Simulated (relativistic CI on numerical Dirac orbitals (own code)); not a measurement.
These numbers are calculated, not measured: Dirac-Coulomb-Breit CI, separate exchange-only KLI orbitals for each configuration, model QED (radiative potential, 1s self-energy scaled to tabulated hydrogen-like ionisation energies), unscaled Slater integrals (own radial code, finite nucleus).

The strongest absorption lines from the ground level of an ion, among the configurations computed and to levels below about 308 eV (vacuum wavelength in nm, gf): 4.9178 (2.9), 5.1654 (7.1), 6.4969 (4), 6.5021 (9.9), 6.6736 (1.8), 6.8877 (2.1), 7.0436 (2.4), 8.0388 (2).

(1) Which ion is it?
A. No XXXIII
B. Db XXXVI
C. Es XXX
D. Es XXVIII

## Answers

(1) C. Es XXX has 70 electrons and the ground level 5s2.5p6.5d2 3F_2; the strongest line goes to 5s2.5p6.5d.5f 1F°_3. The pattern of lines fixes the number of electrons, and along that sequence the line energies rise steadily with the charge (about as its square where n changes within one kind of shell, about linearly where n is kept but much faster in heavy ions where fine structure, which grows about as Z⁴, sets the gap, and irregularly where shells cross), which fixes Z. Configurations outside the model, such as inner-shell arrays, can give stronger lines. At this charge energies of transitions that change n are usually good to better than 1 %, and those within a shell (Δn = 0) to a few per cent. Terms inside the open d or f shell come out 10 to 20 % too wide with unscaled integrals.

LS names give the leading component of a level, which can be under half, so a name can repeat, a term be missing and a line seem to break the LS rules.

The run behind this took 1.6 s of wall time on one thread of Arm Neoverse V2. The host was shared with other jobs, which can slow a run.
